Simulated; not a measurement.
Start from `[CH3][AlH][C](=O)S` and change one atom or group to get `[CH3][AlH][CH]=O`.

PBE0-D4/def2-TZVP geometries, multiplicity 1. Each molecule was computed in one conformer, which needn't be the lowest.

```
                                          property  `[CH3][AlH][C](=O)S`
             HOMO–LUMO gap (B3LYP/def2-TZVPP) / eV                  4.03
                LUMO energy (PBE0/def2-TZVPP) / eV                 -2.25
size of the dipole moment (ωB97M-V/def2-TZVPP) / D                  3.69
  size of the dipole moment (B3LYP/def2-TZVPP) / D                  3.64
             LUMO energy (ωB97M-V/def2-TZVPP) / eV                 -0.46
                 LUMO energy (PBE/def2-TZVPP) / eV                 -3.07
```

(1) What does the change do to each property? (Best estimate.)

## Answers

(1) Computed: 
```
                                          property  `[CH3][AlH][CH]=O`  shift
             HOMO–LUMO gap (B3LYP/def2-TZVPP) / eV                3.71  -0.32
                LUMO energy (PBE0/def2-TZVPP) / eV               -2.27  -0.02
size of the dipole moment (ωB97M-V/def2-TZVPP) / D                1.94  -1.75
  size of the dipole moment (B3LYP/def2-TZVPP) / D                1.89  -1.75
             LUMO energy (ωB97M-V/def2-TZVPP) / eV               -0.38   0.08
                 LUMO energy (PBE/def2-TZVPP) / eV               -3.23  -0.16
```

Dipoles are sizes alone; their direction can turn.

B3LYP here is the variant with VWN-RPA as its local correlation; programs differ in this.

Wall times of runs on species here (9 to 10 atoms): PBE0-D4/def2-TZVPP single point (2 runs), 2.9 to 3.1 s each on 2 to 4 threads; B97M-V/def2-TZVPP single point, 10 s on 2 threads; wB97M-V/def2-TZVPP single point (2 runs), 12 s each on 2 to 4 threads; PBE0-D4/def2-TZVP relaxation (2 runs), 34 to 93 s each on 2 to 4 threads; PBE0-D4/def2-TZVP vibrational analysis, 2.2 min on 2 threads. The processor was Arm Neoverse V1. The hosts were shared, so the times are rough. The program was a development build.
